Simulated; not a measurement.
Fractional charge and spin in the 6p shell of americium: the spin-up occupation runs from 2 to 3 and the spin-down occupation from 2 to 3; the fullest corner is Am3+, [Hg] 5f(up 3, down 3) 6p(up 3, down 3). Method: scalar-relativistic Kohn-Sham, SCAN, spin-polarised, spherical densities, finite nucleus; meta-GGA in the generalised Kohn-Sham scheme; Fermi nuclear charge, rms radius of each element as measured or else 0.836 A^(1/3) + 0.57 fm; computed with a radial shooting solver on a logarithmic mesh with Libxc functionals. Energy (eV) above the fullest corner. The planes named below are the two flat planes that join the four corners, with an edge along up + down = one added electron.

\begin{tabular}{lrrrrr}
down \ up & 2 & 2.25 & 2.5 & 2.75 & 3 \\ \hline
2 & 122.889 & 104.706 & 87.332 & 70.747 & 54.888 \\
2.25 & 104.706 & 87.361 & 70.818 & 55.053 & 40.017 \\
2.5 & 87.332 & 70.818 & 55.094 & 40.147 & 25.928 \\
2.75 & 70.747 & 55.053 & 40.147 & 26.013 & 12.602 \\
3 & 54.888 & 40.017 & 25.928 & 12.602 & 0.000 \\
\end{tabular}

Corners above the fullest one (they belong to Am4+ and the next ion): (up 3, down 2) 54.888 eV, (up 2, down 3) 54.888 eV, (up 2, down 2) 122.89 eV. With half an added electron in each spin the energy lies 0.205 eV from the planes, and with half an added electron in spin up alone -1.556 eV. The planes are only a guide here: the flat-plane condition holds for ground states with one frontier orbital, while this shell lies below other occupied shells, so the corners above the fullest one are inner-hole states and not the ground states of those ions.

Run times: 15 timed runs behind this took 0.25 to 2.9 s of wall time each (median 0.32 s), on one thread (processor not recorded).
